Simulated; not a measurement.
Results of a calculation; reference values are marked as such.
Ionisation ladder of germanium, from Ge I to Ge XXII. Each ion is in the ground configuration listed by NIST, and IE = E(next ion) - E(this ion). Level of theory: scalar-relativistic Kohn-Sham, exchange-only LDA, spin-polarised, spherical densities, point nucleus; open shells are filled with parallel spins first (a radial shooting solver on a logarithmic mesh with Libxc functionals).

| species | configuration | E (hartree) | IE, Delta-SCF (eV) | IE, NIST (eV) | kind | error (eV) |
|---|---|---|---|---|---|---|
| Ge I | [Ar] 3d10 4s2 4p2 | -2093.08148 | 7.215 | 7.899 | exp. | -0.684 |
| Ge II | [Ar] 3d10 4s2 4p1 | -2092.81632 | 14.867 | 15.935 | exp. | -1.067 |
| Ge III | [Ar] 3d10 4s2 | -2092.26996 | 33.291 | 34.058 | exp. | -0.766 |
| Ge IV | [Ar] 3d10 4s1 | -2091.04653 | 45.937 | 45.716 | exp. | +0.222 |
| Ge V | [Ar] 3d10 | -2089.35836 | 88.943 | 90.50 | exp. | -1.557 |
| Ge VI | [Ar] 3d9 | -2086.08976 | 115.40 | 115.9 | semi-emp. | -0.5 |
| Ge VII | [Ar] 3d8 | -2081.84876 | 143.84 | 145 | theory | -1.1 |
| Ge VIII | [Ar] 3d7 | -2076.56271 | 174.07 | 176 | theory | -2.3 |
| Ge IX | [Ar] 3d6 | -2070.16572 | 205.93 | 213 | theory | -6.6 |
| Ge X | [Ar] 3d5 | -2062.59807 | 250.40 | 252 | theory | -1.7 |
| Ge XI | [Ar] 3d4 | -2053.39614 | 286.97 | 286 | theory | +1.0 |
| Ge XII | [Ar] 3d3 | -2042.85035 | 325.07 | 326 | theory | -0.9 |
| Ge XIII | [Ar] 3d2 | -2030.90414 | 364.63 | 367 | theory | -2.4 |
| Ge XIV | [Ar] 3d1 | -2017.50427 | 405.53 | 407 | theory | -1.5 |
| Ge XV | [Ar] | -2002.60146 | 527.42 | 528 | semi-emp. | -0.5 |
| Ge XVI | [Ne] 3s2 3p5 | -1983.21900 | 566.73 | 567.3 | semi-emp. | -0.6 |
| Ge XVII | [Ne] 3s2 3p4 | -1962.39204 | 605.91 | 609 | semi-emp. | -3.2 |
| Ge XVIII | [Ne] 3s2 3p3 | -1940.12509 | 659.03 | 663 | semi-emp. | -3.8 |
| Ge XIX | [Ne] 3s2 3p2 | -1915.90618 | 701.19 | 707 | semi-emp. | -5.5 |
| Ge XX | [Ne] 3s2 3p1 | -1890.13806 | 743.18 | 744 | semi-emp. | -0.8 |
| Ge XXI | [Ne] 3s2 | -1862.82666 | 833.60 | 837 | semi-emp. | -3.5 |
| Ge XXII | [Ne] 3s1 | -1832.19250 | 880.77 | 880.44 | semi-emp. | +0.3 |

Reference values: NIST Atomic Spectra Database (exp. = measured, semi-emp. = semi-empirical, theory = theoretical value adopted there). Errors are taken from the NIST values before rounding. The ionisation energy per charge of the ion left behind rises most, in proportion, at Ge V ([Ar] 3d10), from 11.484 to 17.789 eV. Against the entries that are not theoretical the mean signed error is -1.6 % and the largest -8.7 %. Open shells are spherical and high-spin; term and fine-structure splittings are not resolved.

Cost: 23 timed runs behind this needed 0.07 to 0.17 s of wall time each (median 0.12 s), on one thread (processor not recorded).
